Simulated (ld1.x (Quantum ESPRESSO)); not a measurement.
**Cutoff test, iridium (Ir), TM**

Ir, norm-conserving Troullier–Martins (Kleinman–Bylander form), made with ld1.x (Quantum ESPRESSO) 7.5 (LDA (PZ), scalar-relativistic). Core [Kr] 4d10 4f14, reference 5s2 5p6 5d7 6s1.5 6p0 (charge +0.5). Waves: 5s (bound): rc 1.35 bohr; 5p (bound): rc 1.55 bohr; 5d (bound): rc 1.70 bohr. Local part: the d channel. Core correction: none.

Occupied shells without a wave of their own: 6s. They enter only through the test configuration that unscreens the potential.

The pseudo-atom Hamiltonian at the reference potential is diagonalised in spherical Bessel functions j_l(qr) that vanish at 20 bohr, with q² up to the cutoff. All-electron valence levels (Ry): 5s -7.5221, 6s -0.7464, 5p -4.3350, 6p -0.3128, 5d -0.8336.

How do the lowest levels (Ry) of each channel move with the cutoff, and are there ghosts?

```tsv
cutoff (Ry)	s #1	s #2	s #3	p #1	p #2	d #1	d #2	f #1	f #2	Σ f·Δε (mRy)
8	-6.5212	-0.4832	-0.0729	-3.0762	-0.2238	-0.3055	-0.0154	0.0361	0.1444	13568.6
21	-7.1405	-0.6104	-0.0895	-4.3014	-0.2919	-0.7657	-0.0296	0.0361	0.1442	1566.8
40	-7.4919	-0.6876	-0.0991	-4.3229	-0.2987	-0.8332	-0.0311	0.0361	0.1442	146.5
70	-7.5095	-0.6919	-0.0997	-4.3343	-0.3012	-0.8336	-0.0311	0.0361	0.1442	33.9
110	-7.5211	-0.6946	-0.1000	-4.3350	-0.3014	-0.8336	-0.0311	0.0361	0.1442	2.4
200	-7.5221	-0.6948	-0.1000	-4.3350	-0.3014	-0.8336	-0.0311	0.0361	0.1442	0.1
400	-7.5221	-0.6949	-0.1000	-4.3350	-0.3014	-0.8336	-0.0311	0.0361	0.1442	0.0
```

Result: no extra level below or beside the all-electron valence levels (s, p, d, f tested); 10 mRy is reached at 90 Ry and 1 mRy at 160 Ry.

The potential misses its own reference levels by up to 0.7 eV. Its largest configuration-test error is +1820 meV.

Timing: the run behind this took 2.2 s of wall time on one thread (processor not recorded).
